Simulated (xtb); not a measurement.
xtb input (GFN1-xTB):

```bash
xtb mol.xyz --gfn 1 --sp --chrg 0 --uhf 0
```
mol.xyz:
```
17

C     -1.65624099     0.25635094     0.23829498
C     -1.20877389    -1.16841081    -0.19828363
C      0.29731063    -1.05636277    -0.49575805
C      0.76405910     0.13537182     0.34133307
C     -0.38829277     1.12663905     0.17316214
N      2.03897338     0.67755058    -0.12134043
H     -2.05448280     0.23281522     1.25398859
H     -2.44727127     0.65223509    -0.39866142
H     -1.38960236    -1.88420346     0.60528710
H     -1.76323291    -1.52578354    -1.06605464
H      0.47139800    -0.81412684    -1.54746048
H      0.84420066    -1.97485368    -0.27328702
H      0.79618967    -0.17835412     1.39810062
H     -0.37975170     1.92228310     0.92088214
H     -0.28515642     1.59478723    -0.80931578
H      2.30913092     1.48089444     0.43513974
H      2.77739211    -0.01007691    -0.02172696
```

End of the output:

```
 dipole moment from electron density (au)
     X       Y       Z
   0.1943  -0.1400   0.6561  total (Debye):    1.775

           -------------------------------------------------
          | TOTAL ENERGY              -19.728616336146 Eh   |
          | GRADIENT NORM               0.015488235993 Eh/α |
          | HOMO-LUMO GAP               7.792538484299 eV   |
           -------------------------------------------------

------------------------------------------------------------------------
------------------------------------------------------------------------
 total:
Note: The following floating-point exceptions are signalling: IEEE_DENORMAL
normal termination of xtb
 SCF:
```
